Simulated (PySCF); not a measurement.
PySCF was given this input:
```python
from pyscf import gto, scf, dft, solvent

mol = gto.Mole()
mol.atom = '''
    Si   -1.75159161   -1.56782734    0.46426424
    C    -0.38162621   -1.28857151   -0.84199450
    Si    0.72361079    0.23196218   -0.60584314
    Cl   -0.39993930    1.91005866   -0.63522526
    Cl    1.68427694    0.11520575    1.16692994
    H    -2.47477116   -2.78551388    0.08787841
    H    -2.66742645   -0.42788096    0.46391080
    H    -1.14261544   -1.74099398    1.78236617
    H    -0.85367097   -1.22662164   -1.82258215
    H     0.24969254   -2.17679907   -0.86853897
    H     1.73654047    0.36185601   -1.64794216
'''
mol.basis = '6-31g'
mol.verbose = 4
mol.build()

mf = dft.RKS(mol)
mf.xc = 'pbe0'
mf = mf.PCM()
mf.with_solvent.method = 'IEF-PCM'
mf.with_solvent.eps = 46.826
mf.kernel()
```

Task: Predict the nuclear repulsion energy from PBE0/6-31G, IEF-PCM(dimethylsulfoxide) (PySCF).

Result: 429.7961 Eh

Task: Predict the HOMO-LUMO gap from PBE0/6-31G, IEF-PCM(dimethylsulfoxide).

Result: 9.08 eV

Task: Estimate the HOMO energy that PBE0/6-31G, IEF-PCM(dimethylsulfoxide) returns for this input.

Result: -8.69 eV

Task: What is the computed dipole moment (PBE0/6-31G, IEF-PCM(dimethylsulfoxide))?

Result: 3.89 D

Task: Predict the number of basis functions from PBE0/6-31G, IEF-PCM(dimethylsulfoxide).

Result: 73
